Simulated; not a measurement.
Relaxation of Al2H4O3 (intended: SMILES [OH][Al]([OH])[O][AlH2]; all coordinates scaled by 0.85). Method: B3LYP (VWN5)/def2-TZVP, restricted.

Input:
```yaml
crystal:
  periodic: [false, false, false]
  atoms:
    - { symbol: O, position_ang: [-1.3485, 1.4212, 0.4583] }
    - { symbol: Al, position_ang: [-0.7999, 0.0991, -0.1779] }
    - { symbol: O, position_ang: [-1.3881, -1.2985, 0.1707] }
    - { symbol: O, position_ang: [0.5352, 0.1105, -1.0003] }
    - { symbol: Al, position_ang: [1.7577, -0.2154, -0.0752] }
    - { symbol: H, position_ang: [-1.8183, 1.7775, -0.1539] }
    - { symbol: H, position_ang: [-1.885, -1.2029, 0.8322] }
    - { symbol: H, position_ang: [2.2802, -1.4677, -0.2243] }
    - { symbol: H, position_ang: [2.6667, 0.7761, 0.1705] }
basis:
  gaussian: { orbitals: def2-TZVP }
hamiltonian:
  xc: b3lyp5
magnetization:
  spin_polarized: false
relax:
  f_tol: 0.004
  max_steps: 150
  escape_saddle: false
```

Output:

```
[...]
these checks for a lower state are left out or cut short: starts, cluster_reference, orbital_swaps, neighbouring_geometries, increment
integrals: 0.11 GiB planned
1147 factors; their error is unknown
mean field: 0.92 GiB planned
mean field -19405.17501879 eV, -713.1270286404 hartree, gradient 1.1e-5 eV, S^2 0.000000; 0 other end points of the search recorded, 0 dependent functions left out
the calculation of the forces begins
reference -19405.17532148 eV, -713.1270397640 hartree; 27, 27 occupied and 164, 164 virtual orbitals, 1147 factors
relax step  24: F+E_penalty+E_count = -19405.17501879 eV  Δ(F+E_penalty+E_count) = -1.811e-4 eV  max|allowed force component| = 3.991e-2 eV/Å  Δτ_max = 0.0230 Å  (30 SCF iters, accepted)
these checks for a lower state are left out or cut short: starts, cluster_reference, orbital_swaps, neighbouring_geometries, increment
integrals: 0.11 GiB planned
1147 factors; their error is unknown
mean field: 0.92 GiB planned
mean field -19405.17556480 eV, -713.1270487058 hartree, gradient 1.1e-5 eV, S^2 0.000000; 0 other end points of the search recorded, 0 dependent functions left out
the calculation of the forces begins
reference -19405.17586718 eV, -713.1270598184 hartree; 27, 27 occupied and 164, 164 virtual orbitals, 1147 factors
relax step  25: F+E_penalty+E_count = -19405.17556480 eV  Δ(F+E_penalty+E_count) = -5.460e-4 eV  max|allowed force component| = 5.820e-3 eV/Å  Δτ_max = 0.0204 Å  (31 SCF iters, accepted)
these checks for a lower state are left out or cut short: starts, cluster_reference, orbital_swaps, neighbouring_geometries, increment
integrals: 0.11 GiB planned
1147 factors; their error is unknown
mean field: 0.92 GiB planned
mean field evaluation 192: about -19405.1465 eV, gradient 5.0e-1 eV
mean field -19405.17562542 eV, -713.1270509338 hartree, gradient 1.1e-5 eV, S^2 0.000000; 0 other end points of the search recorded, 0 dependent functions left out
the calculation of the forces begins
reference -19405.17592767 eV, -713.1270620413 hartree; 27, 27 occupied and 164, 164 virtual orbitals, 1147 factors
relax step  26: F+E_penalty+E_count = -19405.17562542 eV  Δ(F+E_penalty+E_count) = -6.063e-5 eV  max|allowed force component| = 5.024e-3 eV/Å  Δτ_max = 0.0170 Å  (32 SCF iters, accepted)
these checks for a lower state are left out or cut short: starts, cluster_reference, orbital_swaps, neighbouring_geometries, increment
integrals: 0.11 GiB planned
1147 factors; their error is unknown
mean field: 0.92 GiB planned
mean field -19405.17569179 eV, -713.1270533729 hartree, gradient 1.1e-5 eV, S^2 0.000000; 0 other end points of the search recorded, 0 dependent functions left out
the calculation of the forces begins
reference -19405.17599380 eV, -713.1270644716 hartree; 27, 27 occupied and 164, 164 virtual orbitals, 1147 factors
relax step  27: F+E_penalty+E_count = -19405.17569179 eV  Δ(F+E_penalty+E_count) = -6.637e-5 eV  max|allowed force component| = 1.285e-2 eV/Å  Δτ_max = 0.0432 Å  (31 SCF iters, accepted)
these checks for a lower state are left out or cut short: starts, cluster_reference, orbital_swaps, neighbouring_geometries, increment
integrals: 0.11 GiB planned
1147 factors; their error is unknown
mean field: 0.92 GiB planned
mean field -19405.17566937 eV, -713.1270525488 hartree, gradient 1.1e-5 eV, S^2 0.000000; 0 other end points of the search recorded, 0 dependent functions left out
the calculation of the forces begins
reference -19405.17597126 eV, -713.1270636430 hartree; 27, 27 occupied and 164, 164 virtual orbitals, 1147 factors
relax step  28: F+E_penalty+E_count = -19405.17566937 eV  Δ(F+E_penalty+E_count) = +2.242e-5 eV  max|allowed force component| = 1.747e-2 eV/Å  Δτ_max = 0.0350 Å  (31 SCF iters, rejected (line search))
these checks for a lower state are left out or cut short: starts, cluster_reference, orbital_swaps, neighbouring_geometries, increment
integrals: 0.11 GiB planned
1147 factors; their error is unknown
mean field: 0.92 GiB planned
mean field -19405.17573121 eV, -713.1270548213 hartree, gradient 1.1e-5 eV, S^2 0.000000; 0 other end points of the search recorded, 0 dependent functions left out
the calculation of the forces begins
reference -19405.17603315 eV, -713.1270659175 hartree; 27, 27 occupied and 164, 164 virtual orbitals, 1147 factors
relax step  29: F+E_penalty+E_count = -19405.17573121 eV  Δ(F+E_penalty+E_count) = -3.941e-5 eV  max|allowed force component| = 8.516e-3 eV/Å  Δτ_max = 0.0173 Å  (32 SCF iters, accepted)
these checks for a lower state are left out or cut short: starts, cluster_reference, orbital_swaps, neighbouring_geometries, increment
integrals: 0.11 GiB planned
1147 factors; their error is unknown
mean field: 0.92 GiB planned
mean field evaluation 224: about -19405.1757 eV, gradient 3.8e-3 eV
mean field -19405.17572925 eV, -713.1270547492 hartree, gradient 1.1e-5 eV, S^2 0.000000; 0 other end points of the search recorded, 0 dependent functions left out
the calculation of the forces begins
reference -19405.17603116 eV, -713.1270658445 hartree; 27, 27 occupied and 164, 164 virtual orbitals, 1147 factors
relax step  30: F+E_penalty+E_count = -19405.17572925 eV  Δ(F+E_penalty+E_count) = +1.961e-6 eV  max|allowed force component| = 8.484e-3 eV/Å  Δτ_max = 0.0120 Å  (32 SCF iters, rejected (line search))
these checks for a lower state are left out or cut short: starts, cluster_reference, orbital_swaps, neighbouring_geometries, increment
integrals: 0.11 GiB planned
1147 factors; their error is unknown
mean field: 0.92 GiB planned
mean field -19405.17574639 eV, -713.1270553791 hartree, gradient 1.8e-5 eV, S^2 0.000000; 0 other end points of the search recorded, 0 dependent functions left out
the calculation of the forces begins
reference -19405.17604832 eV, -713.1270664749 hartree; 27, 27 occupied and 164, 164 virtual orbitals, 1147 factors
relax step  31: F+E_penalty+E_count = -19405.17574639 eV  Δ(F+E_penalty+E_count) = -1.518e-5 eV  max|allowed force component| = 4.196e-3 eV/Å  Δτ_max = 0.0058 Å  (23 SCF iters, accepted)
these checks for a lower state are left out or cut short: starts, cluster_reference, orbital_swaps, neighbouring_geometries, increment
integrals: 0.11 GiB planned
1147 factors; their error is unknown
mean field: 0.92 GiB planned
mean field -19405.17574858 eV, -713.1270554599 hartree, gradient 1.5e-5 eV, S^2 0.000000; 0 other end points of the search recorded, 0 dependent functions left out
the calculation of the forces begins
reference -19405.17605049 eV, -713.1270665549 hartree; 27, 27 occupied and 164, 164 virtual orbitals, 1147 factors
relax step  32: F+E_penalty+E_count = -19405.17574858 eV  Δ(F+E_penalty+E_count) = -2.199e-6 eV  max|allowed force component| = 4.403e-3 eV/Å  Δτ_max = 0.0055 Å  (23 SCF iters, accepted)
these checks for a lower state are left out or cut short: starts, cluster_reference, orbital_swaps, neighbouring_geometries, increment
integrals: 0.11 GiB planned
1147 factors; their error is unknown
mean field: 0.92 GiB planned
mean field -19405.17575013 eV, -713.1270555167 hartree, gradient 1.9e-5 eV, S^2 0.000000; 0 other end points of the search recorded, 0 dependent functions left out
the calculation of the forces begins
reference -19405.17605203 eV, -713.1270666112 hartree; 27, 27 occupied and 164, 164 virtual orbitals, 1147 factors
relax step  33: F+E_penalty+E_count = -19405.17575013 eV  Δ(F+E_penalty+E_count) = -1.545e-6 eV  max|allowed force component| = 3.456e-3 eV/Å  Δτ_max = 0.0030 Å  (22 SCF iters, accepted)
integrals: 0.11 GiB planned
1147 factors; their error is unknown
mean field: 0.92 GiB planned
mean field evaluation 256: about -19405.1757 eV, gradient 6.9e-2 eV
mean field -19405.17575013 eV, -713.1270555167 hartree, gradient 1.8e-5 eV, S^2 0.000000; 1 other end points of the search recorded, 0 dependent functions left out
the calculation of the forces begins
reference -19405.17605203 eV, -713.1270666112 hartree; 27, 27 occupied and 164, 164 virtual orbitals, 1147 factors
Total energy: -19405.17605203 eV, -713.1270666112 hartree
Atom 0 at    -2.032582     1.287607    -0.314344 Å, force    -0.000688     0.003161    -0.001264 eV/Å
Atom 1 at    -1.003471     0.024508     0.159572 Å, force    -0.000995    -0.003456     0.000227 eV/Å
Atom 2 at    -1.682615    -1.304504     0.962184 Å, force    -0.000235     0.001873    -0.000146 eV/Å
Atom 3 at     0.650195     0.030727    -0.129620 Å, force     0.000551    -0.000279     0.000966 eV/Å
Atom 4 at     2.312351    -0.194746    -0.297348 Å, force     0.000760    -0.000009    -0.000984 eV/Å
Atom 5 at    -1.734267     2.074457    -0.771943 Å, force     0.000309    -0.001930     0.001035 eV/Å
Atom 6 at    -2.620903    -1.356564     1.151533 Å, force     0.001201     0.000014    -0.000355 eV/Å
Atom 7 at     2.847371    -0.912665    -1.596023 Å, force    -0.000533     0.000989     0.001331 eV/Å
Atom 8 at     3.263920     0.351081     0.836088 Å, force    -0.000371    -0.000363    -0.000810 eV/Å
Dipole moment:    -0.048382     0.227922    -0.108776 e Å
```

Vibrations at the relaxed geometry, end of the output:

```
Atom 0 at    -2.032582     1.287607    -0.314344 Å, force    -0.000620     0.003133    -0.001290 eV/Å
Atom 1 at    -1.003471     0.024508     0.159572 Å, force    -0.001134    -0.003435     0.000289 eV/Å
Atom 2 at    -1.682615    -1.304504     0.962184 Å, force    -0.000189     0.001825    -0.000159 eV/Å
Atom 3 at     0.650195     0.030727    -0.129620 Å, force     0.000569    -0.000327     0.000991 eV/Å
Atom 4 at     2.312351    -0.194746    -0.297348 Å, force     0.000799     0.000054    -0.001018 eV/Å
Atom 5 at    -1.734267     2.074457    -0.771943 Å, force     0.000324    -0.001914     0.001046 eV/Å
Atom 6 at    -2.620903    -1.356564     1.151533 Å, force     0.001200     0.000052    -0.000380 eV/Å
Atom 7 at     2.847371    -0.912665    -1.596022 Å, force    -0.000560     0.000950     0.001316 eV/Å
Atom 8 at     3.263920     0.351081     0.836088 Å, force    -0.000387    -0.000339    -0.000796 eV/Å
Dipole moment:    -0.048386     0.227921    -0.108775 e Å
Vibrations: 59.43 63.90 73.32 214.38 265.55 294.33 330.89 365.57 488.01 565.94 625.39 643.65 660.04 792.03 833.20 923.18 1109.45 1941.03 1944.56 3898.32 3906.57 cm⁻¹, zero-point energy 1.239764 eV
```

Outcome: the intended bonds are there; minimum. Bonds are judged by distance (1.2 times the sum of covalent radii, 1.32 for bridging hydrogen, 1.5 where pieces are held stiffly; atoms across a flat four-ring of two O, N, S or halogen bridges, and doubly bridged s-block atoms, are not joined).
